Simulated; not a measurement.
## Reading a saddle point

A first-order saddle point of AlSiNH$_{8}$O$_{2}$F, doublet, PBE0-D4/def2-TZVP, with one imaginary mode of 369i cm⁻¹:

```json
{"atom": "Al1", "x (Å)": "-1.3852", "y (Å)": "0.7553", "z (Å)": "-0.3704"}
{"atom": "O2", "x (Å)": "-0.3380", "y (Å)": "-0.6750", "z (Å)": "0.2833"}
{"atom": "Si3", "x (Å)": "-0.3413", "y (Å)": "-2.2673", "z (Å)": "-0.2312"}
{"atom": "F4", "x (Å)": "-1.5217", "y (Å)": "0.3209", "z (Å)": "-1.9851"}
{"atom": "H5", "x (Å)": "0.9987", "y (Å)": "1.4037", "z (Å)": "0.5803"}
{"atom": "N6", "x (Å)": "-0.0951", "y (Å)": "2.1223", "z (Å)": "-0.1509"}
{"atom": "H7", "x (Å)": "0.5905", "y (Å)": "-0.2386", "z (Å)": "0.7029"}
{"atom": "O8", "x (Å)": "1.5741", "y (Å)": "0.5923", "z (Å)": "0.9973"}
{"atom": "H9", "x (Å)": "0.2290", "y (Å)": "-3.0876", "z (Å)": "0.8659"}
{"atom": "H10", "x (Å)": "-1.7482", "y (Å)": "-2.6444", "z (Å)": "-0.4893"}
{"atom": "H11", "x (Å)": "0.4831", "y (Å)": "-2.4228", "z (Å)": "-1.4515"}
{"atom": "H12", "x (Å)": "-0.4249", "y (Å)": "2.9369", "z (Å)": "0.3531"}
{"atom": "H13", "x (Å)": "0.2642", "y (Å)": "2.4599", "z (Å)": "-1.0397"}
{"atom": "H14", "x (Å)": "1.7150", "y (Å)": "0.7446", "z (Å)": "1.9351"}
```

Basis: def2-TZVPP and def2-QZVPP; cores frozen in the correlated methods; orbitals are unrestricted. Extrapolation: Hartree–Fock as exp(−7.88 √X), correlation as X^−2.97.

Question: Which contacts change along the imaginary mode, and what lies on either side? (Judge from chemistry; the calculation decides.)

Answer: Computed: The step is AlSiH₃OF ([F][Al][O][SiH3]) + H₂O + NH₃ → AlNH₂F ([NH2][Al][F]) + SiH₄O ([OH][SiH3]) + H₂O (still joined by a long Al–O bond), with the molecules in contact on both sides. Shortening one way: O2–H7, H5–O8; lengthening the same way: Al1–O2, H5–N6, H7–O8.
| pair | one side (Å) | saddle (Å) | other side (Å) |
| --- | --- | --- | --- |
| O2–H7 | 1.84 | 1.11 | 1.04 |
| H5–O8 | 1.86 | 1.08 | 1.03 |
| Al1–O2 | 1.75 | 1.89 | 1.92 |
| H5–N6 | 1.03 | 1.50 | 1.65 |
| H7–O8 | 0.98 | 1.32 | 1.46 |

Question: Which side is lower, and how far does the saddle lie above each? (Judge from chemistry; the value comes from the calculation.)

Answer: Computed: The side with Al1–O2, H5–N6, H7–O8 short is lower by 22.04 kcal/mol; the saddle lies 23.61 kcal/mol above it and 1.57 kcal/mol above the other (CCSD(T) at an estimated basis limit (MP2 extrapolated from triple and quadruple zeta, plus CCSD(T) − MP2 in triple zeta); electronic energies).

T1 diagnostic: at most 0.013. ⟨S²⟩ of the unrestricted Hartree–Fock references: 0.75 (a pure state has 0.75).

Labels in which every atom is bracketed show which atoms are joined, not bond orders.

For scale, one of the runs: CCSD(T)/def2-TZVPP, 320 basis functions, launched by `dft run in.yaml --threads 4 --pin off --events-out ev --progress --plain --max-ram 66560MiB --backend cuda --devices 0, --max-vram 37GiB`. Time: 31 s of wall clock on 4 CPU threads of an AMD EPYC 7R13 and a share of one NVIDIA H100; the host was shared. Peak host memory: 0.84 GiB.
